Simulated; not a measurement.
Es+, configuration [Rn] 5f8 6d2 7s2 (not the ground configuration). Method: Dirac Kohn-Sham, PBE, spin-unpolarised, spherical densities, point nucleus; open shells are shared between the two j in proportion to 2j + 1; computed with a radial shooting solver on a logarithmic mesh with Libxc functionals.

Spin-orbit splittings of the eigenvalues, e(l+1/2) - e(l-1/2), with zeta = 2 splitting/(2l+1) and mean radii in bohr:

shell  occ.  splitting (eV)  zeta (eV)  <r> j=l-1/2  <r> j=l+1/2
2p        6            5557       3705      0.04023      0.05148
3p        6            1305      870.2       0.1229       0.1430
3d       10           252.2      100.9       0.1227       0.1285
4p        6           352.8      235.2       0.2808       0.3193
4d       10           62.86      25.14       0.3132       0.3243
4f       14           17.35      4.957       0.3075       0.3128
5p        6           90.91      60.61       0.5954       0.6753
5d       10           13.61      5.443       0.7374       0.7641
5f        8           2.092     0.5976        1.027        1.053
6p        6           16.00      10.67        1.365        1.602
6d        2           1.132     0.4527        2.308        2.444

Run time: the run behind this took 0.32 s of wall time on one thread (processor not recorded).
